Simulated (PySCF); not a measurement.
Point groups of optimised structures. Method: PBE0-D3(BJ)/def2-SVP geometry optimisation, gas phase (PySCF 2.14.0). The symmetry is that of the one conformer found, every atom within 0.08 Å of its image; none is proved a minimum here.

Question: Point group, rotor type and polarity of `[Cl:1][Si:2]([Cl:3])([Cl:4])[Cl:5]`?

Answer: Td; spherical top; symmetry number 12; 24 operations, which sort the 5 atoms into 2 sets; dipole forbidden by symmetry (computed 0.01 D); A, B, C = 1311, 1308, 1308 MHz; heavy atoms equivalent by symmetry: Cl1/Cl3/Cl4/Cl5.

Question: B(NMe3)H3, `[H]B([H])([H])<-N(C)(C)C`: symmetry, top, dipole?

Answer: C3v; prolate symmetric top; symmetry number 3; 6 operations, which sort the 17 atoms into 6 sets; dipole 5.15 D, along the axis; A, B, C = 4749, 4566, 4565 MHz.

Question: What symmetry has `[CH3:1][CH2:2][CH2:3][CH2:4][P+:5]([CH3:6])([CH3:7])[PH2:8]` (charge +1) with C1–C2–C3–C4 -64°, C2–C3–C4–P5 177°, C3–C4–P5–C6 -66°, C4–P5–P8–H -80° and -175°?

Answer: C1; asymmetric top; symmetry number 1; this conformer is chiral (no improper operation); dipole about the centre of mass 3.87 D; A, B, C = 1972, 713.4, 631.4 MHz.

Cost: 3 timed runs behind this (PBE0-D3(BJ)/def2-SVP geometry optimisation; inputs of 5 to 25 atoms) took 16 s to 4.1 min of wall time each, on one thread of various AMD EPYC and Arm Neoverse processors. The hosts were shared with other jobs, which can slow a run.
